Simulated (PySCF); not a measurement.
Members of one series of related molecules.

All values: B3LYP/def2-SVPD (PySCF) at GFN2-xTB geometries, gas phase, one conformer each. Core orbitals are frozen in the response; Δα² is half the sum of the squared differences of the principal polarisabilities.

(1) Rank by mean static polarisability, lowest first.
A. `Cc1cc(C=O)cnn1`
B. `c1c([SiH3])cnnc1C`
C. `Cc1ccc(C)nn1`
D. `COc1ccc(C)nn1`

(2) Rank by polarisability anisotropy Δα, highest first.
A. `Cc1ccc(C)nn1`
B. `[CH3:1][O:2][c:3]1[cH:4][cH:5][c:6]([CH3:7])[n:8][n:9]1` with C1–O2–C3–C4 180°
C. `[CH3:1][c:2]1[cH:3][c:4]([CH:5]=[O:6])[cH:7][n:8][n:9]1` with C3–C4–C5–O6 0°

(3) Rank by HOMO–LUMO gap, highest first.
A. `Cc1ccc(C)nn1`
B. `COc1ccc(C)nn1`
C. `n1nc(cc([SiH3])c1)C`
D. `Cc1cc(C=O)cnn1`

Results:

(1) C (12.42 Å³), A (12.82 Å³), D (13.29 Å³), B (14.58 Å³).

(2) B (8.71 Å³), C (8.11 Å³), A (7.68 Å³).

(3) B (4.78 eV), A (4.65 eV), C (4.48 eV), D (3.61 eV).

All values together:

| SMILES | formula | μ (D) | HOMO (eV) | LUMO (eV) | α (Å³) | Δα (Å³) | electrons | α per electron (Å³) |
| --- | --- | --- | --- | --- | --- | --- | --- | --- |
| Cc1cc([SiH3])cnn1 | C5H8N2Si | 3.95 | -6.26 | -1.78 | 14.58 | 7.88 | 66 | 0.221 |
| Cc1ccc(C)nn1 | C6H8N2 | 3.93 | -6.13 | -1.48 | 12.42 | 7.68 | 58 | 0.214 |
| COc1ccc(C)nn1 | C6H8N2O | 2.50 | -6.28 | -1.51 | 13.29 | 8.71 | 66 | 0.201 |
| Cc1cc(C=O)cnn1 | C6H6N2O | 1.09 | -6.68 | -3.07 | 12.82 | 8.11 | 64 | 0.200 |

Conformers: `[CH3:1][O:2][c:3]1[cH:4][cH:5][c:6]([CH3:7])[n:8][n:9]1` with C1–O2–C3–C4 180°; `[CH3:1][c:2]1[cH:3][c:4]([CH:5]=[O:6])[cH:7][n:8][n:9]1` with C3–C4–C5–O6 0°.

Timing: 4 timed runs behind this (TDDFT B3LYP/def2-SVPD; inputs of 15 to 17 atoms) needed 32 s to 1.9 min of wall time each, on one thread of Arm Neoverse V2 (where recorded). Some hosts were shared, so the times are rough.
